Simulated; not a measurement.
**Abstraction of F: CH7FSi2 + C2H2FSi → CH7Si2 + C2H2F2Si**

Species: CH7FSi2 `F[SiH2]C[SiH3]`, singlet; C2H2FSi `C#C[SiH]F`, doublet; CH7Si2 `[SiH2]C[SiH3]`, doublet; C2H2F2Si `C#C[SiH](F)F`, singlet. A radical takes F: the energy is the difference in strength between two Si–F bonds in different surroundings.

Shapes, held fixed at every level: PBE0-D4/def2-TZVP. Flexible molecules stand in one conformer, not always the lowest. Programs: an electronic-structure code. Electronic energies: no zero-point or thermal term.

Estimate ΔE of this reaction.

The highest level, CCSD(T)/CBS estimate, gives ΔE = -25.7 kJ/mol; the levels span -38.2 to -17.0. The column of differences is taken from that level and isn't an error. No measured value is set beside it here. Spin contamination: C2H2FSi (⟨S²⟩ up to 0.82). Open shells run unrestricted. The CBS estimate extrapolates MP2 from def2-TZVPP and def2-QZVPP and adds CCSD(T) − MP2 in the triple-zeta set, cores frozen.

```json
{"level": "MP2/def2-TZVPP", "kind": "perturbation theory", "ΔE (kJ/mol)": "-38.2", "less CCSD(T)/CBS estimate": "-12.5"}
{"level": "HF/def2-TZVPP", "kind": "Hartree–Fock", "ΔE (kJ/mol)": "-22.8", "less CCSD(T)/CBS estimate": "+2.9"}
{"level": "PBE-D4/def2-TZVPP", "kind": "GGA", "ΔE (kJ/mol)": "-17.0", "less CCSD(T)/CBS estimate": "+8.7"}
{"level": "B3LYP-D4/def2-TZVPP", "kind": "global hybrid", "ΔE (kJ/mol)": "-18.6", "less CCSD(T)/CBS estimate": "+7.1"}
{"level": "CCSD(T)/def2-TZVPP", "kind": "coupled cluster or CI", "ΔE (kJ/mol)": "-27.6", "less CCSD(T)/CBS estimate": "-1.9"}
{"level": "CCSD/def2-TZVPP", "kind": "coupled cluster or CI", "ΔE (kJ/mol)": "-27.7", "less CCSD(T)/CBS estimate": "-2.0"}
{"level": "CCSD(T)/CBS estimate", "kind": "coupled cluster or CI", "ΔE (kJ/mol)": "-25.7", "less CCSD(T)/CBS estimate": "0.0"}
```

Wall time of the runs, where recorded: PBE-D4/def2-TZVPP single point (4 runs, 6 to 11 atoms), 1.4 to 4.9 s each; B3LYP-D4/def2-TZVPP single point (4 runs, 6 to 11 atoms), 2.1 to 7.5 s each; CCSD(T)/def2-TZVPP single point (4 runs, 6 to 11 atoms), 29 s to 3.1 min each; PBE0-D4/def2-TZVP vibrational analysis (3 runs, 6 to 10 atoms), 52 s to 2.3 min each. They ran on 2 to 4 threads of Arm Neoverse V2 or Intel Xeon Platinum 8581C (where recorded). The times give a sense of scale, and aren't a controlled comparison. Some hosts were shared with other jobs. The program was a development build.
